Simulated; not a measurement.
Reactions of CH4Cl2Si (`[SiH3]C(Cl)Cl`).

Gas-phase electronic energies from the program, PBE0-D4/def2-TZVP geometries. CBS: MP2 limit from def2 TZ/QZ plus the TZ coupled-cluster correction, frozen cores. This one scheme is used for every species. Functionals use def2-TZVPP. Elements past krypton have def2 core potentials. For Br, Sb outer-core shells are correlated without core-valence functions, which leaves a few kJ/mol of doubt a bond. Scalar relativity is left out up to krypton. One conformer a species, not always the lowest.

```json
{"reaction": "`[SiH3]C(Cl)Cl` + `FBN[SiH3]` → `FBN([SiH3])[SiH3]` + `ClCCl`", "CCSD(T)/CBS(def2) (kcal/mol)": "-13.3"}
{"reaction": "`[SiH3]C(Cl)Cl` + `NB(N)O` → `NB(N)O[SiH3]` + `ClCCl`", "CCSD(T)/CBS(def2) (kcal/mol)": "-24.9"}
{"reaction": "`[SiH3]C(Cl)Cl` + H₂ → `ClCCl` + SiH₄", "CCSD(T)/CBS(def2) (kcal/mol)": "-7.0"}
{"reaction": "`[SiH3]C(Cl)Cl` + `[NH2][Al]([OH])[SH]` → `[NH2][Al]([SH])[O][SiH3]` + `ClCCl`", "CCSD(T)/CBS(def2) (kcal/mol)": "-29.0"}
{"reaction": "`[SiH3]C(Cl)Cl` + `NB(F)F` → `FB(F)N[SiH3]` + `ClCCl`", "CCSD(T)/CBS(def2) (kcal/mol)": "?"}
{"reaction": "`[SiH3]C(Cl)Cl` + `C[Si](O)(O)Br` → `C[Si](O)(Br)O[SiH3]` + `ClCCl`", "CCSD(T)/CBS(def2) (kcal/mol)": "-27.5"}
{"reaction": "`[SiH3]C(Cl)Cl` + `[CH3][SbH][OH]` → `[OH][SbH][CH2][SiH3]` + `ClCCl`", "CCSD(T)/CBS(def2) (kcal/mol)": "?"}
{"reaction": "`[SiH3]C(Cl)Cl` + BH₃ → `BC([SiH3])Cl` + HCl", "CCSD(T)/CBS(def2) (kcal/mol)": "-23.4"}
{"reaction": "`[SiH3]C(Cl)Cl` + `FC1=C[SiH2]O1` → `[SiH3]C1=C[SiH2]O1` + `FC(Cl)Cl`", "CCSD(T)/CBS(def2) (kcal/mol)": "4.4"}
{"reaction": "`[SiH3]C(Cl)Cl` + HBr → `[SiH3]C(Cl)Br` + HCl", "CCSD(T)/CBS(def2) (kcal/mol)": "?"}
```

Fill in the missing values. (Best estimate.)

Computed: `[SiH3]C(Cl)Cl` + `NB(F)F` → `FB(F)N[SiH3]` + `ClCCl`: -12.6 kcal/mol; `[SiH3]C(Cl)Cl` + `[CH3][SbH][OH]` → `[OH][SbH][CH2][SiH3]` + `ClCCl`: -3.7 kcal/mol; `[SiH3]C(Cl)Cl` + HBr → `[SiH3]C(Cl)Br` + HCl: -2.7 kcal/mol.

Largest T1 diagnostic: 0.014, for `[SiH3]C1=C[SiH2]O1`.

Wall times of runs on species here (2 to 13 atoms): PBE0-D4/def2-TZVPP single point (24 runs), 0.05 to 14 s each on 2 to 4 threads, plus one NVIDIA H100 GPU for one of the runs; PBE0-D4/def2-TZVP vibrational analysis (22 runs), 0.15 s to 4.4 min each on 2 to 4 threads, plus one NVIDIA H100 GPU for one of the runs. They ran on various AMD EPYC, Arm Neoverse and Intel Xeon processors (where recorded). Some hosts and some GPUs were shared, so the times are rough. The program was a development build.
